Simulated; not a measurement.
Isolated molecules relaxed with PBE0-D4/def2-TZVP; ΔE leaves out vibrations. CBS: MP2 limit from def2 TZ/QZ plus the TZ coupled-cluster correction, frozen cores. Functionals use def2-TZVPP. No spin–orbit coupling; open shells (•) take unrestricted orbitals. Each species was taken in one conformer, which may not be the lowest.

`C[Si](O)O`• → `C[SiH]([O])O`•  (isomerisation)

CCSD(T)/CBS gives +109.7 kJ/mol.

Q: Another level gave +96.4 kJ/mol. Which?
A. r2SCAN0/def2-TZVPP
B. BHLYP/def2-TZVPP
C. PBE0/def2-TZVPP
D. B97M-V/def2-TZVPP

A: A. r2SCAN0 96.4, BHLYP 78.7, B97M-V 82.7, PBE0 103.5 kJ/mol.

Largest T1 diagnostic among the species: 0.018.

At CCSD(T), def2-SVP lies −20.4 kJ/mol from the extrapolated value and def2-TZVPP −8.7 kJ/mol. In def2-TZVPP, CCSD(T) changes the Hartree–Fock value by +61.7 kJ/mol (the triples alone add +5.9 kJ/mol) and MP2 changes it by +94.5 kJ/mol.

CCSD(T)/CBS has its own doubt, a few kJ/mol and more with outer-core shells, so smaller differences from it don't rank the levels.

Wall times of runs on species here (9 atoms): PBE0-D4/def2-TZVPP single point (2 runs), 2.7 to 7.5 s each; CCSD(T)/def2-TZVPP single point (2 runs), 2.7 to 3.1 min each. They ran on 4 threads of AMD EPYC 7B13 or Arm Neoverse V2. The hosts were shared, and the program was a development build.
